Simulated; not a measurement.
`[OH][AlH][Zn][F]` + HCl → `[OH][AlH][Cl]` + `[F][ZnH]` at 500 K and 1 bar (cleavage of the Al–Zn bond).

Program: an electronic-structure code. Geometries: PBE0-D4/def2-TZVP. ΔE: electronic, gas phase. CBS: MP2 limit from def2 TZ/QZ plus the TZ coupled-cluster correction, frozen cores. This one scheme is used for every species. Scalar relativity is left out up to krypton. One conformer a species, not always the lowest.

```csv
species,CCSD(T)/CBS energy (Eh),H − E (kJ/mol),S (J/(mol·K))
`[OH][AlH][Zn][F]`,-2196.65987,99.9,392.2
HCl,-460.38127,32.5,201.9
`[OH][AlH][Cl]`,-778.29577,87.7,327.6
`[F][ZnH]`,-1878.79355,41.6,257.8
```

H − E and S are ideal-gas, rigid-rotor, harmonic terms from PBE0-D4/def2-TZVP, for one conformer and one mirror image of each species. 1 Eh = 2625.50 kJ/mol, R = 8.31446 J/(mol·K).

By hand: ΔE, ΔH, ΔS and ΔG.

ΔE = (-778.29577) + (-1878.79355) − (-2196.65987) − (-460.38127) = -0.04818 Eh = -126.5 kJ/mol. Δ(H − E) = 87.7 + 41.6 − 99.9 − 32.5 = -3.1, so ΔH = -129.6 kJ/mol. ΔS = 327.6 + 257.8 − 392.2 − 201.9 = -8.7 J/(mol·K). ΔG = -129.6 − 500 × (-8.7)/1000 = -125.2 kJ/mol.

By hand: the equilibrium constant, and the temperature at which ΔG would vanish if ΔH and ΔS stayed fixed.

log₁₀ K = −ΔG/(RT ln 10) = 13.1. ΔG = 0 at ΔH/ΔS = 14897 K, far beyond where these terms or the molecules hold.

The number of gas molecules stays the same, so ΔS is small and ΔH decides. A doubt of 5 kJ/mol in ΔE shifts log₁₀ K by 0.5 here. Other conformers and mirror images would add mixing entropy, several J/(mol·K) or more a flexible species. These are equilibria of isolated gas molecules and say nothing of rates. Largest T1 diagnostic: 0.018 (customary marks: 0.02 for closed shells, 0.045 for open ones).

Wall times of runs on species here (2 to 6 atoms): PBE0-D4/def2-TZVP relaxation (4 runs), 0.65 to 54 s each; PBE0-D4/def2-TZVP vibrational analysis (4 runs), 1.5 to 97 s each. They ran on 2 threads of AMD EPYC 7R13 or Arm Neoverse V1 (where recorded). Some hosts were shared, and the program was a development build.
